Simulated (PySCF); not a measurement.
# Ac⁷⁹⁺: ionisation energy

Ac⁷⁹⁺ [Ne] (1S) → Ac⁸⁰⁺ [He] 2s2 2p5 (2P), as a difference of total energies. Calculation: PySCF 2.14, in an even-tempered Gaussian basis (18 s from 65 bohr⁻², ratio 2.2; 13 p from 84 bohr⁻², ratio 2.2; 5 d from 320 bohr⁻², ratio 2.4; 5 f from 490 bohr⁻², ratio 2.4; 4 g from 730 bohr⁻², ratio 2.4); scalar relativity by spin-free X2C-1e. Correlated levels: nothing frozen; virtual orbitals above 40 to 60 times the deepest correlated orbital energy dropped. The calculations carry no spin-orbit coupling.

| method | ionisation energy (eV) |
| --- | --- |
| UHF | 24477.6 |
| MP2 (all electrons) | 24479.6 |
| SCS-MP2 (all electrons) | 24479.4 |
| CCSD (all electrons) | 24479.6 |
| CCSD(T) (all electrons) | 24479.6 |

For this ion Breit and QED terms and the two-electron picture change, all absent here, outweigh the differences among the correlated methods.

The reference lies between the lowest fine-structure levels, while these numbers refer to the centres of the terms.

For comparison: 23480 ± 140 eV (theoretical estimate listed by NIST; NIST Atomic Spectra Database, ionization energies).
